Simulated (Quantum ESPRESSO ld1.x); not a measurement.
Input file for ld1.x (Quantum ESPRESSO 7.5):

```
 &input
    zed=87.0,
    iswitch=1,
    rel=1,
    lsd=1,
    dft='SLA-VWN',
    config='[Rn] 7s1',
    prefix='ld1',
    max_out_wfc=37,
    file_charge='ld1.rho',
 /
```

Command: `OMP_NUM_THREADS=1 ld1.x < ld1.in > ld1.out`

Output:

```
     Program LD1 v.7.5 starts

     --------------------------- All-electron run ----------------------------

     scalar relativistic calculation

     atomic number is 87.00
     dft =SLA-VWN   lsd =1 sic =0 latt =0  beta=0.20 tr2=1.0E-14
     Exchange-correlation= SLA-VWN
                           (   1   2   0   0   0   0   0)
     mesh =2135 r(mesh) = 100.09221 a.u. xmin = -8.00 dx = 0.00800
     1 Ry =  13.60569312 eV, c = 137.03599908

     n l     nl                  e(Ry)          e(Ha)          e(eV)
     1 0     1S 1( 1.00)     -7448.5808     -3724.2904   -101343.1050
     2 0     2S 1( 1.00)     -1362.7128      -681.3564    -18540.6524
     2 1     2P 1( 3.00)     -1151.8464      -575.9232    -15671.6687
     3 0     3S 1( 1.00)      -336.1115      -168.0558     -4573.0301
     3 1     3P 1( 3.00)      -276.7184      -138.3592     -3764.9457
     4 0     4S 1( 1.00)       -81.2531       -40.6265     -1105.5044
     4 1     4P 1( 3.00)       -61.8183       -30.9091      -841.0802
     3 2     3D 1( 5.00)      -220.7793      -110.3896     -3003.8553
     5 0     5S 1( 1.00)       -16.3087        -8.1543      -221.8910
     5 1     5P 1( 3.00)       -10.5494        -5.2747      -143.5317
     4 2     4D 1( 5.00)       -40.7999       -20.3999      -555.1107
     6 0     6S 1( 1.00)        -2.1075        -1.0538       -28.6741
     5 2     5D 1( 5.00)        -4.2387        -2.1194       -57.6705
     4 3     4F 1( 7.00)       -17.9670        -8.9835      -244.4532
     6 1     6P 1( 3.00)        -0.9071        -0.4536       -12.3421
     7 0     7S 1( 1.00)        -0.1837        -0.0918        -2.4993
     1 0     1S 2( 1.00)     -7448.5806     -3724.2903   -101343.1014
     2 0     2S 2( 1.00)     -1362.7127      -681.3563    -18540.6504
     2 1     2P 2( 3.00)     -1151.8463      -575.9231    -15671.6670
     3 0     3S 2( 1.00)      -336.1114      -168.0557     -4573.0282
     3 1     3P 2( 3.00)      -276.7183      -138.3591     -3764.9438
     4 0     4S 2( 1.00)       -81.2529       -40.6264     -1105.5015
     4 1     4P 2( 3.00)       -61.8180       -30.9090      -841.0770
     3 2     3D 2( 5.00)      -220.7792      -110.3896     -3003.8535
     5 0     5S 2( 1.00)       -16.3082        -8.1541      -221.8840
     5 1     5P 2( 3.00)       -10.5487        -5.2744      -143.5224
     4 2     4D 2( 5.00)       -40.7996       -20.3998      -555.1072
     6 0     6S 2( 1.00)        -2.1054        -1.0527       -28.6455
     5 2     5D 2( 5.00)        -4.2377        -2.1188       -57.6562
     4 3     4F 2( 7.00)       -17.9667        -8.9834      -244.4496
     6 1     6P 2( 3.00)        -0.9008        -0.4504       -12.2565
     7 0     7S 2( 0.00)        -0.1511        -0.0755        -2.0557

     final scf error:  3.1E-15 reached in  26 iterations

     Etot =  -48492.269685 Ry,  -24246.134842 Ha, -659770.940166 eV
     Total magnetization:    1.00 Bohr mag.

     Ekin =   55862.116348 Ry,   27931.058174 Ha,  760042.812230 eV
     Encl = -121873.071823 Ry,  -60936.535911 Ha,-1658167.615179 eV
     Eh   =   18349.665797 Ry,    9174.832898 Ha,  249659.921738 eV
     Exc  =    -830.980006 Ry,    -415.490003 Ha,  -11306.058954 eV

     normalization and overlap integrals

     s(1S/1S) =  1.000000  <r> =   0.0148  <r2> =    0.0003  r(max) =   0.0090
     s(1S/2S) = -0.047135
     s(1S/3S) = -0.020654
     s(1S/4S) = -0.010397
     s(1S/5S) = -0.005037
     s(1S/6S) = -0.002081
     s(1S/7S) = -0.000595
     s(2S/2S) =  1.000000  <r> =   0.0622  <r2> =    0.0046  r(max) =   0.0526
     s(2S/3S) = -0.013475
     s(2S/4S) = -0.006453
     s(2S/5S) = -0.003091
     s(2S/6S) = -0.001274
     s(2S/7S) = -0.000364
     s(2P/2P) =  1.000000  <r> =   0.0572  <r2> =    0.0040  r(max) =   0.0444
     s(2P/3P) = -0.010314
     s(2P/4P) = -0.004697
     s(2P/5P) = -0.002129
     s(2P/6P) = -0.000749
     s(3S/3S) =  1.000000  <r> =   0.1605  <r2> =    0.0295  r(max) =   0.1487
     s(3S/4S) = -0.004762
     s(3S/5S) = -0.002196
     s(3S/6S) = -0.000898
     s(3S/7S) = -0.000256
     s(3P/3P) =  1.000000  <r> =   0.1636  <r2> =    0.0311  r(max) =   0.1499
     s(3P/4P) = -0.003947
     s(3P/5P) = -0.001723
     s(3P/6P) = -0.000602
     s(4S/4S) =  1.000000  <r> =   0.3503  <r2> =    0.1384  r(max) =   0.3309
     s(4S/5S) = -0.001583
     s(4S/6S) = -0.000633
     s(4S/7S) = -0.000180
     s(4P/4P) =  1.000000  <r> =   0.3754  <r2> =    0.1600  r(max) =   0.3528
     s(4P/5P) = -0.001267
     s(4P/6P) = -0.000434
     s(3D/3D) =  1.000000  <r> =   0.1484  <r2> =    0.0258  r(max) =   0.1217
     s(3D/4D) = -0.002899
     s(3D/5D) = -0.001079
     s(5S/5S) =  1.000000  <r> =   0.7491  <r2> =    0.6277  r(max) =   0.7019
     s(5S/6S) = -0.000402
     s(5S/7S) = -0.000113
     s(5P/5P) =  1.000000  <r> =   0.8474  <r2> =    0.8070  r(max) =   0.7851
     s(5P/6P) = -0.000267
     s(4D/4D) =  1.000000  <r> =   0.3916  <r2> =    0.1767  r(max) =   0.3556
     s(4D/5D) = -0.000880
     s(6S/6S) =  1.000000  <r> =   1.7584  <r2> =    3.4700  r(max) =   1.5747
     s(6S/7S) = -0.000058
     s(5D/5D) =  1.000000  <r> =   1.0348  <r2> =    1.2231  r(max) =   0.9067
     s(4F/4F) =  1.000000  <r> =   0.3972  <r2> =    0.1864  r(max) =   0.3129
     s(6P/6P) =  1.000000  <r> =   2.2667  <r2> =    5.8485  r(max) =   1.9388
     s(7S/7S) =  1.000000  <r> =   5.3282  <r2> =   32.1896  r(max) =   4.5271
     s(1S/1S) =  1.000000  <r> =   0.0148  <r2> =    0.0003  r(max) =   0.0090
     s(1S/2S) = -0.047135
     s(1S/3S) = -0.020654
     s(1S/4S) = -0.010397
     s(1S/5S) = -0.005037
     s(1S/6S) = -0.002082
     s(1S/7S) = -0.000587
     s(2S/2S) =  1.000000  <r> =   0.0622  <r2> =    0.0046  r(max) =   0.0526
     s(2S/3S) = -0.013475
     s(2S/4S) = -0.006453
     s(2S/5S) = -0.003091
     s(2S/6S) = -0.001275
     s(2S/7S) = -0.000359
     s(2P/2P) =  1.000000  <r> =   0.0572  <r2> =    0.0040  r(max) =   0.0444
     s(2P/3P) = -0.010314
     s(2P/4P) = -0.004697
     s(2P/5P) = -0.002129
     s(2P/6P) = -0.000753
     s(3S/3S) =  1.000000  <r> =   0.1605  <r2> =    0.0295  r(max) =   0.1487
     s(3S/4S) = -0.004762
     s(3S/5S) = -0.002196
     s(3S/6S) = -0.000899
     s(3S/7S) = -0.000253
     s(3P/3P) =  1.000000  <r> =   0.1636  <r2> =    0.0311  r(max) =   0.1499
     s(3P/4P) = -0.003947
     s(3P/5P) = -0.001723
     s(3P/6P) = -0.000605
     s(4S/4S) =  1.000000  <r> =   0.3503  <r2> =    0.1384  r(max) =   0.3309
     s(4S/5S) = -0.001583
     s(4S/6S) = -0.000633
     s(4S/7S) = -0.000178
     s(4P/4P) =  1.000000  <r> =   0.3754  <r2> =    0.1600  r(max) =   0.3528
     s(4P/5P) = -0.001267
     s(4P/6P) = -0.000436
     s(3D/3D) =  1.000000  <r> =   0.1484  <r2> =    0.0258  r(max) =   0.1217
     s(3D/4D) = -0.002899
     s(3D/5D) = -0.001079
     s(5S/5S) =  1.000000  <r> =   0.7491  <r2> =    0.6277  r(max) =   0.7019
     s(5S/6S) = -0.000402
     s(5S/7S) = -0.000112
     s(5P/5P) =  1.000000  <r> =   0.8473  <r2> =    0.8070  r(max) =   0.7851
     s(5P/6P) = -0.000268
     s(4D/4D) =  1.000000  <r> =   0.3916  <r2> =    0.1766  r(max) =   0.3556
     s(4D/5D) = -0.000880
     s(6S/6S) =  1.000000  <r> =   1.7567  <r2> =    3.4619  r(max) =   1.5747
     s(6S/7S) = -0.000057
     s(5D/5D) =  1.000000  <r> =   1.0347  <r2> =    1.2229  r(max) =   0.9067
     s(4F/4F) =  1.000000  <r> =   0.3972  <r2> =    0.1864  r(max) =   0.3129
     s(6P/6P) =  1.000000  <r> =   2.2525  <r2> =    5.7644  r(max) =   1.9388
     s(7S/7S) =  1.000000  <r> =   5.4698  <r2> =   34.2468  r(max) =   4.4911

     ------------------------ End of All-electron run ------------------------
```

Run on one thread of a shared host, so times are rough (Intel(R) Xeon(R) Processor @ 2.60GHz): 0.85 s of CPU time, 0.88 s wall, 26 iterations on 2135 mesh points.
